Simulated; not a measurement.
Input (B3LYP-D3(BJ)/def2-TZVP):

Input:
```yaml
crystal:
  periodic: [false, false, false]
  atoms:
    - {symbol: Mg, position_ang: [-0.40917053, -0.40825054, -0.62409557]}
    - {symbol: F, position_ang: [0.46306767, 0.42276984, 0.61931223]}
basis:
  gaussian:
    orbitals: def2-TZVP
hamiltonian:
  xc: b3lyp
  dispersion: d3bj
magnetization: {spin_polarized: true, initial_magnetization: 1}
relax: {f_tol: 0.002, max_steps: 150}
```

End of the output:

```
mean field evaluation 32: about -8164.0588 eV, gradient 6.1e-2 eV
mean field -8164.08144180 eV, -300.0244591728 hartree, gradient 3.4e-5 eV, S^2 0.750275; 0 other end points of the search recorded, 0 dependent functions left out
the calculation of the forces begins
reference -8164.08162981 eV, -300.0244660823 hartree; 11, 10 occupied and 52, 53 virtual orbitals, 444 factors
relax step   4: F+E_penalty+E_count = -8164.10622980 eV  Δ(F+E_penalty+E_count) = -2.787e-5 eV  max|allowed force component| = 4.946e-4 eV/Å  Δτ_max = 0.0008 Å  (20 SCF iters, accepted)
integrals: 0.01 GiB planned
444 factors; their error is unknown
mean field: 0.16 GiB planned
mean field -8164.08144180 eV, -300.0244591728 hartree, gradient 3.4e-5 eV, S^2 0.750275; 1 other end points of the search recorded, 0 dependent functions left out
the calculation of the forces begins
reference -8164.08162981 eV, -300.0244660823 hartree; 11, 10 occupied and 52, 53 virtual orbitals, 444 factors
Total energy: -8164.10641782 eV, -300.0253770247 hartree
Atom 0 at    -0.418981    -0.417597    -0.638080 Å, force    -0.000347    -0.000331    -0.000495 eV/Å
Atom 1 at     0.472878     0.432116     0.633297 Å, force     0.000347     0.000331     0.000495 eV/Å
Dipole moment:    -0.351590    -0.334976    -0.501205 e Å
```
